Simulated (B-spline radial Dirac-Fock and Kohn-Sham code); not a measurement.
Kohn-Sham estimates against Dirac-Fock for the levels of Mt

System: neutral meitnerium in the configuration [Rn] 5f14 6d6 7s2 7p1 (not the ground configuration).

The density-functional columns are spherical, spin-unpolarised Dirac-Kohn-Sham results without Breit or QED terms: −ε is minus the orbital energy of the initial state and ΔSCF the difference of two total energies. The reference in the last column comes from multi-electron Dirac-Fock with separately optimised hole states, Breit and Lamb-shift corrections added in first order. All numbers are from an atomic code on a B-spline grid, in eV; a selection of levels is shown. The Kohn-Sham columns are given as differences from the reference. For the 1s level of heavy atoms much of the gap between ΔSCF and the reference is the Breit and QED part, -1365.3 eV here; for other levels the error of the functional can be larger.

```
level  LDA −ε − DF  LDA ΔSCF − DF  Dirac-Fock
   1s       +343.1        +1394.5    177316.7
   2s       -169.8          +36.8     35786.5
2p1/2        -48.3         +234.0     34721.4
2p3/2       -157.9          +28.5     25545.3
   3s       -136.8          -76.3      9601.1
3p1/2        -99.9          -32.6      9102.8
3p3/2       -111.1          -59.2      6883.6
3d3/2        -83.9          -20.0      6126.6
3d5/2        -89.7          -30.2      5737.6
   4s        -84.5          -59.7      2740.7
4p1/2        -69.8          -44.5      2501.9
4p3/2        -68.6          -47.5      1872.4
4d3/2        -51.8          -30.0      1504.0
4d5/2        -51.5          -30.6      1399.2
4f5/2        -29.0           -6.0       913.9
4f7/2        -29.6           -7.2       884.2
   5s        -36.4          -24.5       704.3
5p1/2        -29.5          -17.8       598.8
5p3/2        -33.0          -22.7       425.8
5d3/2        -22.3          -12.5       270.9
5d5/2        -22.4          -12.9       245.6
5f5/2         -7.0           +1.3       62.87
5f7/2         -7.1           +1.1       58.05
   6s        -12.6           -5.7       127.8
6p1/2         -8.3           -1.8       89.62
6p3/2         -7.5           -1.8       55.01
   6d         -3.0           +1.6       12.05
   7s         -1.7           +2.0       12.15
   7p         -1.9           +0.6        4.61
```

Values without a named source are computed, but for edge energies of neutral atoms, which are taken from tables.
